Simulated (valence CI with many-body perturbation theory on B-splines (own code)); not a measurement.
## E1 line list for Ds²⁷⁺

Level of theory: relativistic CI+MBPT: five valence electrons over a frozen Dirac-Fock core [Xe] 4f14 5d10, a basis of 7 s, 7 p, 7 d, 7 f, 4 g, 2 h functions for each j, with the one-electron correlation potential Σ1 (screened to all orders), the two-electron term Σ2, the three-electron term Σ3, Breit, model QED; selected single and double excitations, second order for the rest, scaled by the run's own slope (own B-spline code, finite nucleus).

No measured spectrum was set against this ion. As an estimate, large intervals hold to a few tenths of a per cent, small ones and those within an open d or f shell to about a per cent. Core correlation moves these levels by up to 25000 cm⁻¹, and in measured spectra 5 to 20 % of such shifts remained as error; rates that hang on mixing are uncertain with them. Among the levels kept, up to 390 cm⁻¹ of a level comes from second order outside the variational space, and about a tenth of that is noise between levels of different J, which matters for small intervals. The start configuration was taken from a lighter ion of the sequence.

Lines 51 to 100 of 122 in falling wavelength, among levels below 12.584 eV, chosen from the strongest by gf and those to the six lowest levels. Wavelengths and rates use the calculated energies. Electric multipoles are in the length gauge, E1 and E2 with the static RPA response of the core. Weak lines are less certain than strong ones. Lines between different terms over intervals too small for the method are left out, as are lines whose strength nearly cancels. Where a level lies close to another of its J and parity, the split of strength between their lines is uncertain. The highest levels of a list are the least certain.

Levels are named by their leading jj configuration (3d3/2^4 stands for four electrons in 3d with j = 3/2), which in mixed levels can hold well under half, so a name can repeat and another be missing. Letters in brackets count levels of one name in rising energy.

| λ vac (nm) | Upper | Lower | A (s⁻¹) | log gf | Branch % |
| --- | --- | --- | --- | --- | --- |
| 377.0 | (5f5/2^4 5f7/2) J=11/2 | (5f5/2^3 5f7/2 6s) J=9/2 [b] | 2.73e+02 | -5.16 | 2.1 |
| 361.0 | (5f5/2^3 5f7/2 6s) J=11/2 [c] | (5f5/2^2 5f7/2 6s^2) J=11/2 | 5.51e+01 | -5.89 | 1.7 |
| 348.4 | (5f5/2^3 5f7/2 6s) J=7/2 [c] | (5f5/2^3 6s^2) J=5/2 | 4.36e+02 | -5.20 | 4.6 |
| 341.9 | (5f5/2^5) J=5/2 | (5f5/2^4 6s) J=7/2 | 2.45e+02 | -5.59 | 92.4 |
| 338.9 | (5f5/2^3 5f7/2 6s) J=3/2 [b] | (5f5/2^3 6s^2) J=5/2 | 2.03e+03 | -4.85 | 30.7 |
| 337.6 | (5f5/2^3 5f7/2 6s) J=3/2 [a] | (5f5/2^3 6s^2) J=3/2 | 5.54e+02 | -5.42 | 13.8 |
| 337.1 | (5f5/2^3 6s^2) J=5/2 | (5f5/2^4 6s) J=3/2 | 6.20e+02 | -5.20 | 78.7 |
| 317.6 | (5f5/2^4 5f7/2) J=9/2 | (5f5/2^3 5f7/2 6s) J=7/2 [a] | 1.46e+03 | -4.66 | 27.9 |
| 313.6 | (5f5/2^3 5f7/2 6s) J=7/2 [a] | (5f5/2^5) J=5/2 | 1.48e+02 | -5.76 | 5.2 |
| 309.2 | (5f5/2^4 5f7/2) J=11/2 | (5f5/2^3 5f7/2 6s) J=13/2 [a] | 7.01e+02 | -4.92 | 5.4 |
| 307.0 | (5f5/2^3 5f7/2 6s) J=5/2 [a] | (5f5/2^3 6s^2) J=3/2 | 8.61e+02 | -5.14 | 38.9 |
| 302.8 | (5f5/2^2 5f7/2 6s^2) J=7/2 [a] | (5f5/2^3 5f7/2 6s) J=9/2 [a] | 2.76e+03 | -4.52 | 6.1 |
| 302.6 | (5f5/2^2 5f7/2 6s^2) J=13/2 | (5f5/2^3 5f7/2 6s) J=11/2 [a] | 8.11e+01 | -5.81 | 30.6 |
| 301.9 | (5f5/2^3 5f7/2 6s) J=5/2 [c] | (5f5/2^3 6s^2) J=5/2 | 4.21e+02 | -5.46 | 0.6 |
| 298.3 | (5f5/2^3 5f7/2 6s) J=9/2 [c] | (5f5/2^2 5f7/2 6s^2) J=11/2 | 4.25e+02 | -5.25 | 17.5 |
| 292.9 | (5f5/2^3 5f7/2 6s) J=5/2 [d] | (5f5/2^3 6s^2) J=5/2 | 1.15e+02 | -6.05 | 0.5 |
| 289.7 | (5f5/2^3 5f7/2 6s) J=3/2 [a] | (5f5/2^5) J=5/2 | 2.42e+03 | -4.91 | 60.1 |
| 287.3 | (5f5/2^3 5f7/2 6s) J=9/2 [d] | (5f5/2^2 5f7/2 6s^2) J=11/2 | 1.59e+02 | -5.71 | 9.7 |
| 281.1 | (5f5/2^2 5f7/2 6s^2) J=7/2 [b] | (5f5/2^3 5f7/2 6s) J=7/2 [a] | 2.24e+03 | -4.67 | 18.4 |
| 266.9 | (5f5/2^3 5f7/2 6s) J=5/2 [a] | (5f5/2^5) J=5/2 | 1.97e+02 | -5.90 | 8.9 |
| 265.5 | (5f5/2^3 5f7/2 6s) J=3/2 [c] | (5f5/2^3 6s^2) J=5/2 | 2.62e+02 | -5.96 | 1.0 |
| 250.6 | (5f5/2^3 5f7/2 6s) J=11/2 [a] | (5f5/2^3 6s^2) J=9/2 | 5.96e+00 | -7.17 | 0.2 |
| 248.7 | (5f5/2^4 5f7/2) J=9/2 | (5f5/2^3 5f7/2 6s) J=9/2 [a] | 2.50e+02 | -5.64 | 4.8 |
| 234.1 | (5f5/2^3 5f7/2 6s) J=7/2 [b] | (5f5/2^5) J=5/2 | 4.56e+02 | -5.52 | 13.5 |
| 234.0 | (5f5/2^3 5f7/2 6s) J=9/2 [a] | (5f5/2^3 6s^2) J=9/2 | 1.11e+03 | -5.04 | 25.9 |
| 232.3 | (5f5/2^4 5f7/2) J=9/2 | (5f5/2^3 5f7/2 6s) J=11/2 [a] | 1.29e+03 | -4.98 | 24.8 |
| 228.9 | (5f5/2^4 5f7/2) J=7/2 | (5f5/2^4 6s) J=5/2 | 1.01e+03 | -5.20 | 14.6 |
| 222.9 | (5f5/2^3 5f7/2 6s) J=5/2 [b] | (5f5/2^5) J=5/2 | 1.88e+02 | -6.08 | 10.3 |
| 221.2 | (5f5/2^4 5f7/2) J=11/2 | (5f5/2^3 5f7/2 6s) J=9/2 [a] | 6.79e+03 | -4.22 | 52.1 |
| 208.1 | (5f5/2^4 5f7/2) J=11/2 | (5f5/2^3 5f7/2 6s) J=11/2 [a] | 1.03e+03 | -5.09 | 7.9 |
| 207.5 | (5f5/2^2 5f7/2 6s^2) J=11/2 | (5f5/2^4 6s) J=9/2 | 4.01e+01 | -6.51 | 0.9 |
| 207.4 | (5f5/2^4 5f7/2) J=5/2 | (5f5/2^4 6s) J=5/2 | 2.21e+02 | -6.07 | 3.6 |
| 202.3 | (5f5/2^3 5f7/2 6s) J=3/2 [b] | (5f5/2^3 6s^2) J=3/2 | 1.93e+03 | -5.32 | 29.2 |
| 197.3 | (5f5/2^4 5f7/2) J=3/2 | (5f5/2^4 6s) J=5/2 | 9.07e-01 | -8.67 | 0.0 |
| 194.3 | (5f5/2^3 5f7/2 6s) J=7/2 [a] | (5f5/2^3 6s^2) J=9/2 | 8.31e+01 | -6.42 | 2.9 |
| 189.6 | (5f5/2^4 5f7/2) J=5/2 | (5f5/2^4 6s) J=3/2 | 3.19e+03 | -4.99 | 51.8 |
| 186.8 | (5f5/2^3 5f7/2 6s) J=7/2 [c] | (5f5/2^5) J=5/2 | 5.92e+03 | -4.61 | 62.4 |
| 184.9 | (5f5/2^3 6s^2) J=5/2 | (5f5/2^4 6s) J=7/2 | 1.52e+02 | -6.33 | 19.3 |
| 184.9 | (5f5/2^3 5f7/2 6s) J=5/2 [d] | (5f5/2^3 6s^2) J=3/2 | 1.50e+04 | -4.34 | 60.9 |
| 184.0 | (5f5/2^3 5f7/2 6s) J=3/2 [b] | (5f5/2^5) J=5/2 | 5.95e+02 | -5.92 | 9.0 |
| 181.2 | (5f5/2^4 5f7/2) J=3/2 | (5f5/2^4 6s) J=3/2 | 5.73e+03 | -4.95 | 76.0 |
| 177.6 | (5f5/2^2 5f7/2 6s^2) J=5/2 | (5f5/2^4 6s) J=5/2 | 2.25e+02 | -6.20 | 2.1 |
| 177.0 | (5f5/2^2 5f7/2 6s^2) J=7/2 [a] | (5f5/2^4 6s) J=5/2 | 8.30e+02 | -5.51 | 1.8 |
| 175.3 | (5f5/2^2 5f7/2 6s^2) J=3/2 | (5f5/2^4 6s) J=5/2 | 5.14e+02 | -6.02 | 17.0 |
| 173.6 | (5f5/2^3 5f7/2 6s) J=3/2 [c] | (5f5/2^3 6s^2) J=3/2 | 3.70e+03 | -5.17 | 14.3 |
| 172.5 | (5f5/2^3 5f7/2 6s) J=5/2 [c] | (5f5/2^5) J=5/2 | 6.54e+04 | -3.76 | 97.8 |
| 169.5 | (5f5/2^3 5f7/2 6s) J=5/2 [d] | (5f5/2^5) J=5/2 | 5.04e+03 | -4.89 | 20.4 |
| 167.8 | (5f5/2^4 5f7/2) J=7/2 | (5f5/2^4 6s) J=9/2 | 3.64e+02 | -5.91 | 5.2 |
| 164.4 | (5f5/2^2 5f7/2 6s^2) J=5/2 | (5f5/2^4 6s) J=3/2 | 4.83e+03 | -4.93 | 44.9 |
| 162.8 | (5f5/2^3 5f7/2 6s) J=9/2 [b] | (5f5/2^3 6s^2) J=9/2 | 6.32e+01 | -6.60 | 1.9 |

Task: How does gf follow from A for the line at 250.6 nm?

Result: gf = 1.4992 × (2J+1)_upper × A / σ², with σ = 39898 cm⁻¹ and 2J+1 = 12: gf = 6.73e-08.

The run behind this took 23 min of wall time on one thread of Intel Xeon at 2.3 GHz. The host was shared, so the time is rough.
